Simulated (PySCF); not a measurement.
**Correlation energy of Rf⁹⁰⁺ (rutherfordium, charge +90)**

[Ne] 3s2 3p2, high-spin 3P determinant. Computed with PySCF 2.14 in an uncontracted even-tempered set (16 s from 36 bohr⁻², ratio 2.5; 13 p from 47 bohr⁻², ratio 2.5; 4 d from 180 bohr⁻², ratio 2.7; 4 f from 260 bohr⁻², ratio 2.7), with scalar relativity by spin-free X2C-1e. Frozen: 1s2; 12 electrons correlated; the 18 highest virtual orbitals of each spin left out.

```tsv
level	correlation energy (mhartree)
CCSD	-591.12
(T)	-0.15
CCSD(T)	-591.27
```

Diagnostics: T1 = 7.7e-05, D1 = 0.0003, largest double amplitude 0.012.

Is a single reference adequate?

Yes, within this model without spin-orbit coupling: T1 lies below 0.03 and no double amplitude reaches 0.07.

At this charge the one-electron X2C treatment keeps the bare 1/r₁₂, with no two-electron picture change or Breit term. The effect here is smaller than on the frozen 1s shell; and a scalar Hamiltonian misses the large spin-orbit splitting of the p shells, which matters for ns² → np² pairs.

Spin-orbit coupling is strong in this species, so the high-spin LS determinant is a model state.
